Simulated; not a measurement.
Values are calculated unless marked as measured or tabulated.
Ds, 110 electrons, occupied as [Rn] 5f14 6d9 7s1 (a chosen configuration; the ground configuration is not known). Code: a radial shooting solver on a logarithmic mesh with Libxc functionals. Model: scalar-relativistic Kohn-Sham, r2SCAN, spin-polarised, spherical densities, finite nucleus; open shells are filled with parallel spins first (spin-orbit coupling, left out, can overturn this in heavy ions); meta-GGA in the generalised Kohn-Sham scheme; Fermi nuclear charge, rms radius 6.05 fm (estimated from 0.836 A^(1/3) + 0.57 fm).

Radial electron density D(r) = 4 pi r^2 rho(r):

r (bohr),D(r) (e/bohr),spin D(r)
0.001004,61.15,0.00220
0.001168,70.89,0.00251
0.001371,82.20,0.00285
0.001609,94.49,0.00319
0.001873,106.9,0.00350
0.002198,120.3,0.00378
0.002559,133.0,0.00397
0.003003,145.6,0.00406
0.003496,156.2,0.00400
0.004102,165.0,0.00373
0.004814,170.6,0.00323
0.005604,172.2,0.00254
0.006577,169.8,0.00164
0.007656,164.2,0.000706
0.008985,156.2,-0.000159
0.01046,148.9,-0.000631
0.01227,144.6,-0.000475
0.0144,147.2,0.000594
0.01677,157.9,0.00252
0.01968,177.3,0.00528
0.02291,199.7,0.00811
0.02688,220.2,0.0107
0.0313,229.3,0.0125
0.03673,223.4,0.0144
0.0431,205.1,0.0181
0.05018,187.0,0.0249
0.05888,181.4,0.0349
0.06855,194.6,0.0420
0.08044,217.6,0.0387
0.09365,228.1,0.0220
0.1099,212.0,0.000575
0.129,177.9,-0.00206
0.1501,155.1,0.0245
0.1762,158.7,0.0629
0.2051,174.2,0.0710
0.2407,170.9,0.0393
0.2802,138.1,0.0126
0.3288,95.01,0.0369
0.3859,71.68,0.0960
0.4492,70.34,0.124
0.5272,72.02,0.101
0.6137,64.21,0.0764
0.7202,49.13,0.0876
0.8384,36.01,0.133
0.9839,26.56,0.224
1.155,20.08,0.392
1.344,15.09,0.629
1.577,10.67,0.883
1.836,7.373,1.02
2.155,4.809,0.980
2.509,3.053,0.795
2.944,1.748,0.532
3.455,0.8916,0.293
4.022,0.4114,0.136
4.72,0.1545,0.0484
5.495,0.05104,0.0140
6.448,0.01291,0.00271
7.507,0.002817,0.000351
8.809,0.0004418,0.00000408

D(r) has 5 maxima, at r = 0.00556, 0.0321, 0.0929, 0.219, 0.507 bohr, and minima at 0.0127, 0.0570, 0.159, 0.418 bohr, inside which lie 1.78, 10.56, 30.27, 62.66 electrons.

Cost: the run behind this took 0.26 s of wall time on one thread (processor not recorded).
